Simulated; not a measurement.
Bk XVIII, configuration [Hg] (the NIST ground configuration).

Method: scalar-relativistic Kohn-Sham, BLYP, spin-unpolarised, spherical densities, finite nucleus; Fermi nuclear charge, rms radius 5.82 fm (estimated from 0.836 A^(1/3) + 0.57 fm); computed with a radial shooting solver on a logarithmic mesh with Libxc functionals.

Energy parts (eV):
total: -869836.50
kinetic: 1046612.92
electron-nucleus: -2195635.47
Hartree: 292999.25
exchange-correlation: -13813.20

Orbitals (lengths in bohr, moments of r in powers of bohr; r(90%) holds 90 % of the orbital's charge):
orbital  occ.  eigenvalue (eV)  r(90%)
1s          2        -132413.3  0.0235
2s          2        -25554.77  0.0828
2p          6        -20888.47  0.0819
3s          2        -6818.925   0.201
3p          6        -5539.151   0.212
3d         10        -4515.482   0.200
4s          2        -2040.394   0.419
4p          6        -1622.338   0.459
4d         10        -1232.472   0.485
4f         14        -831.7113   0.491
5s          2        -715.8957   0.832
5p          6        -579.1647   0.934
5d         10        -441.4928    1.06
6s          2        -335.3705    1.53
6p          0        -286.2336    1.72
7s          0        -199.3866    2.48

The highest occupied level is 6s at -335.37 eV. Summed over all electrons, <r^2> = 16.84 bohr^2, which gives a Langevin (diamagnetic) susceptibility term of -13.3 x 10^-6 cm^3/mol. For comparison, the ionisation energy in NIST's Atomic Spectra Database is 339 eV (theoretical). In exact Kohn-Sham theory the highest level is minus the ionisation energy, but local and semilocal functionals leave it too shallow, through self-interaction and a potential that decays too fast; potentials with the right tail come closer.

Beside tabulated values, note that scalar-relativistic runs lack spin-orbit coupling.

Run time: the run behind this took 0.12 s of wall time on one thread (processor not recorded).
